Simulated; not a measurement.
Reactions of `CN[SiH](F)OC`.

Computed with an electronic-structure code on PBE0-D4/def2-TZVP structures; ΔE is electronic, products minus reactants. CBS: MP2 limit from def2 TZ/QZ plus the TZ coupled-cluster correction, frozen cores. This one scheme is used for every species. DFT in def2-TZVPP. For Br, Mg outer-core shells are correlated without core-valence functions, which leaves a few kJ/mol of doubt a bond. Scalar relativity is left out up to krypton. One conformer a species, not always the lowest.

| reaction | CCSD(T)/CBS(def2) (kJ/mol) |
| --- | --- |
| `CN[SiH](F)OC` + NH₃ → `CN[SiH](N)F` + CH₃OH | ? |
| `CN[SiH](F)OC` + H₂ → `CN[SiH2]F` + CH₃OH | ? |
| `CN[SiH](F)OC` + `C#C` → `C#C[SiH](F)OC` + CH₃NH₂ | 30 |
| `CN[SiH](F)OC` + `[SiH3]N[SiH2]Cl` → `CN([SiH3])[SiH2]Cl` + `CO[SiH](N)F` | ? |
| `CN[SiH](F)OC` → `CO[Si]F` + CH₃NH₂ | 210 |
| `CN[SiH](F)OC` + HCl → `CN[SiH](Cl)OC` + H–F | 44 |
| `CN[SiH](F)OC` + `[F][Mg][Br]` → `CN[SiH](F)Br` + `C[O][Mg][F]` | 100 |
| `CN[SiH](F)OC` → `CO[Si](C)(N)F` | -93 |
| `CN[SiH](F)OC` + `CNCN` → `CN[SiH](N)F` + `CNCOC` | 29 |
| `CN[SiH](F)OC` + CH₄ → `CN[SiH](C)F` + CH₃OH | 115 |

(1) Fill in the missing values. (Estimate.)

Largest T1 diagnostic: 0.014, for `CO[Si]F`.

## Answers

(1) The program gave: `CN[SiH](F)OC` + NH₃ → `CN[SiH](N)F` + CH₃OH: +44.1 kJ/mol; `CN[SiH](F)OC` + H₂ → `CN[SiH2]F` + CH₃OH: +96.4 kJ/mol; `CN[SiH](F)OC` + `[SiH3]N[SiH2]Cl` → `CN([SiH3])[SiH2]Cl` + `CO[SiH](N)F`: -1.7 kJ/mol.

Wall times of runs on species here: PBE0-D4/def2-TZVP vibrational analysis (21 runs), 0.15 s to 3.5 min each. They ran on 2 to 4 threads of various AMD EPYC, Arm Neoverse and Intel Xeon processors (where recorded), plus one NVIDIA H100 GPU for one of the runs. Some shared hosts and GPUs; development build.
